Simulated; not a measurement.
Pa45+, 46 electrons, occupied as [Kr] 4d10 (the NIST ground configuration). Method: scalar-relativistic Kohn-Sham, LDA (Slater exchange, VWN5 correlation), spin-polarised, spherical densities, finite nucleus; Fermi nuclear charge, rms radius 5.6995 fm; computed with a radial shooting solver on a logarithmic mesh with Libxc functionals.

Normalised radial functions P(r) = r R(r), r in bohr:

r	3d
0.001005	0.0001
0.001277	0.0002
0.001624	0.0004
0.002064	0.0007
0.002624	0.0013
0.003336	0.0024
0.004207	0.0044
0.005348	0.0083
0.006798	0.0155
0.008642	0.0288
0.01099	0.0528
0.01397	0.0957
0.01775	0.1700
0.02257	0.2943
0.02869	0.4929
0.03648	0.7914
0.04637	1.2045
0.05895	1.7149
0.07494	2.2468
0.09526	2.6561
0.1211	2.7659
0.154	2.4634
0.1942	1.8337
0.2468	1.0688
0.3138	0.4637
0.3989	0.1393
0.5071	0.0264
0.6446	0.0028
0.8195	0.0001
1.042	0.0000

3d: eigenvalue -5480.9 eV, 0 radial nodes, <r> = 0.139 bohr, 90 % of the charge inside 0.214 bohr.

The calculation behind this needed 0.18 s on one thread (processor not recorded).
